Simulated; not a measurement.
A made-up structure of C3H3B, singlet:

```
7
angstrom
B 0.5155 0.6996 -0.6983
C -0.8732 0.7851 -0.5908
C -0.1760 -0.2970 0.3402
C 1.1681 -0.2934 0.2261
H -1.7990 0.5793 -1.0941
H 1.1110 1.1879 -1.5524
H 2.0000 -0.6312 0.8098
```

It is relaxed with PBE-D4/def2-SVP and then PBE0-D4/def2-TZVP. Atoms count as bonded within 1.22 times the sum of their covalent radii (H–H: 0.88 Å). The end point is not checked to be a true minimum.

(1) Does its bonding change? (A judgement: the text doesn't fix the answer.)

Answers

(1) The calculation gives: Yes. Formed: none; broken: B1–C3, B1–C4.

Where it ends: The first stage lowers the energy by 1.43 eV in 25 steps. It ends as C₃H₃B ([BH][CH][C][CH]):
```
7
angstrom
B 0.1844 1.3654 -1.6916
C -0.3533 0.5528 -0.7035
C 0.3834 -0.1972 0.2365
C 1.0109 -0.8385 1.0404
H -1.4430 0.4918 -0.6534
H 0.6020 2.0619 -2.5393
H 1.5620 -1.4059 1.7515
```

Labels in which every atom is bracketed show which atoms are joined, not bond orders.

For scale, one of the runs: PBE0-D4/def2-TZVP relaxation, 142 basis functions, launched by `dft run in.yaml --threads 2 --pin off --events-out ev --progress --plain --max-ram 4352MiB`. The run took about 100 s on 2 CPU threads of an Intel Xeon Platinum 8175M (shared host).
